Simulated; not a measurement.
Reactions of `C[Si](N)(S)Cl`.

Computed with an electronic-structure code on PBE0-D4/def2-TZVP structures; ΔE is electronic, products minus reactants. CCSD(T)/CBS adds triple-zeta CCSD(T) − MP2 to the extrapolated MP2 energy (def2 sets, frozen cores). This one scheme is used for every species. Functionals use def2-TZVPP. def2 core potentials past Kr. For Ga, Ge, Sb outer-core shells are correlated without core-valence functions, which leaves a few kJ/mol of doubt a bond. Scalar relativity is left out up to krypton. Each species was taken in one conformer, which may not be the lowest.

```
                                                                 reaction  r2SCAN-D4 (kcal/mol)  PBE-D4 (kcal/mol)  HF/CBS(def2) (kcal/mol)  CCSD(T)/CBS(def2) (kcal/mol)
                            `C[Si](N)(S)Cl` + CH₄ → `C[Si](C)(S)Cl` + NH₃                  15.4               14.0                     17.5                          15.0
`C[Si](N)(S)Cl` + `ClC[SiH2][SbH2]` → `C[Si](N)(Cl)Cl` + `SC[SiH2][SbH2]`                 -14.2              -12.9                    -15.3                         -13.8
   `C[Si](N)(S)Cl` + `B[O][AlH][CH3]` → `C[SiH](S)Cl` + `[CH3][AlH][O]BN`                 -13.2              -13.8                    -12.5                         -11.9
            `C[Si](N)(S)Cl` + `[SH][GaH2]` → `C[S][GaH2]` + `N[SiH](S)Cl`                  17.4               16.0                     16.4                          16.8
             `C[Si](N)(S)Cl` + `CB[SiH2]C` → `CB[SiH2]CC` + `N[SiH](S)Cl`                  16.4               15.3                     14.2                          15.3
 `C[Si](N)(S)Cl` + `Cl[SiH2][GeH3]` → `C[SiH](N)S` + `Cl[SiH2][GeH2][Cl]`                  12.5               12.0                      8.7                          12.2
                    `C[Si](N)(S)Cl` + `F[SiH]` → `C[SiH](N)Cl` + `F[Si]S`                 -15.6              -15.5                    -13.1                         -13.1
            `C[Si](N)(S)Cl` + `OC1(F)BN1` → `C[Si](O)(S)Cl` + `NC1(F)BN1`                 -12.9              -12.3                    -13.1                         -13.0
```

Largest T1 diagnostic: 0.015, for `F[Si]S`.

Wall times of runs on species here (3 to 16 atoms): PBE-D4/def2-TZVPP single point (24 runs), 0.3 to 5.5 s each on 2 to 4 threads; r2SCAN-D4/def2-TZVPP single point (24 runs), 0.6 to 7.5 s each on 2 to 4 threads; PBE0-D4/def2-TZVP relaxation (24 runs), 0.85 s to 3.1 min each on 2 to 4 threads, plus one NVIDIA H100 GPU for one of the runs; PBE0-D4/def2-TZVP vibrational analysis (15 runs), 1.7 s to 3 min each on 2 to 4 threads, plus one NVIDIA H100 GPU for one of the runs. They ran on various AMD EPYC, Arm Neoverse and Intel Xeon processors (where recorded). Some hosts and some GPUs were shared, and the program was a development build.
